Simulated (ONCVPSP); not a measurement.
V: ONCV pseudisation with PBE, scalar-relativistic reference atom.

ONCVPSP 4.0.1 input, shortened (lines: element, Z, core and valence counts, functional; n l f; lmax; l rc ep ncon nbas qcut; lloc lpopt rc5 dvloc0; l nproj debl; icmod fcfact rcfact), PBE, scalar-relativistic:

```
  V 23.00    3    4        4      upf
    1    0    2.00
    2    0    2.00
    2    1    6.00
    3    0    2.00
    3    1    6.00
    3    2    3.00
    4    0    2.00
    2
    0    1.90    0.00    3    7    8.20
    1    1.35    0.00    3    8   10.20
    2    2.00    0.00    3    8    8.60
    4    5    1.00    0.00
    0    2    2.60
    1    2    3.10
    2    2    0.80
    0    0.00    0.00
```

All-electron outer shells of the reference configuration (PBE, scalar-relativistic, ld1.x):

```tsv
shell	level (eV)	outermost node (bohr)	outermost maximum (bohr)
2p	-503.16	–	0.21
3s	-70.24	0.38	0.82
3p	-44.04	0.35	0.84
3d	-5.16	–	0.90
4s	-4.70	1.17	2.76
```

(1) Estimate the cutoffs (Ha) at which the residual kinetic energy of the hardest occupied pseudo-wave falls to 1 and 0.1 mHa per electron.

(2) Does the potential have ghost states?

## Answers

(1) 26 Ha and 29 Ha.

(2) No bound ghost flagged; no localised positive-energy state flagged.

Its largest configuration-test error is +78 meV (3s2 3p6 3d2 4s0). 1 of 4 tests not solved or not reliable.

Time and hardware: the ONCVPSP run behind this needed 2.6 s (wall time) on one thread (processor not recorded).
